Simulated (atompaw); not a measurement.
# How hard is this hafnium (Hf) PAW (atompaw) potential?

```
Element                 : Hf
Generator               : atompaw 4.2.0.5
Type                    : PAW
Functional              : PBE
Relativity              : scalar-relativistic
Frozen core             : [Kr] 4d10 4f14
Valence charge          : 12
Reference configuration : 5s2 5p6 5d2 6s2 6p0
Partial waves           : 5s (bound): rc 2.10 bohr; 6s (bound): rc 2.90 bohr; 5p (bound): rc 2.15 bohr; 6p (bound, empty): rc 2.60 bohr; 5d (bound): rc 2.90 bohr; 5d channel at 1 Ry: rc 2.90 bohr; 5f channel at 0.1 Ry: rc 2.35 bohr; 5f channel at 2.8 Ry: rc 2.90 bohr
Local potential         : bessel scheme, radius 2.40 bohr
Core correction         : smooth core density matched at 2.00 bohr
Augmentation charge     : sinc compensation charge, radius 2.80 bohr; PAW radius 2.90 bohr; waves and projectors: custom rrkj vanderbiltortho
```

The pseudo-atom Hamiltonian at the reference potential is diagonalised in spherical Bessel functions j_l(qr) that vanish at 20 bohr, with q² up to the cutoff. All-electron valence levels (Ry): 5s -4.9256, 6s -0.3755, 5p -2.6146, 6p -0.1026, 5d -0.1976.

Task: How do the lowest levels (Ry) of each channel move with the cutoff, and are there ghosts?

Result:

```
cutoff (Ry)     s #1     s #2     s #3     p #1     p #2     d #1    f #1    f #2  Σ f·Δε (mRy)
          8  -4.8664  -0.3754  -0.0026  -2.1686  -0.1021  -0.1912  0.1026  0.2176        2807.6
         10  -4.9127  -0.3755  -0.0026  -2.4707  -0.1025  -0.1961  0.1026  0.2176         892.5
         15  -4.9249  -0.3755  -0.0026  -2.6109  -0.1026  -0.1975  0.1026  0.2176          24.0
         18  -4.9250  -0.3755  -0.0026  -2.6139  -0.1026  -0.1976  0.1026  0.2176           5.9
         21  -4.9253  -0.3755  -0.0026  -2.6140  -0.1026  -0.1976  0.1026  0.2176           4.3
         25  -4.9255  -0.3755  -0.0026  -2.6143  -0.1026  -0.1976  0.1026  0.2176           2.5
         35  -4.9256  -0.3755  -0.0026  -2.6146  -0.1026  -0.1976  0.1026  0.2176           0.4
         40  -4.9256  -0.3755  -0.0026  -2.6146  -0.1026  -0.1976  0.1026  0.2176           0.3
        400  -4.9256  -0.3755  -0.0026  -2.6146  -0.1026  -0.1976  0.1026  0.2176           0.0
```

Result: no extra level below or beside the all-electron valence levels (s, p, d, f tested); 10 mRy is reached at 18 Ry and 1 mRy at 30 Ry.

Run time: the atompaw run behind this took 22 s on one thread (processor not recorded).
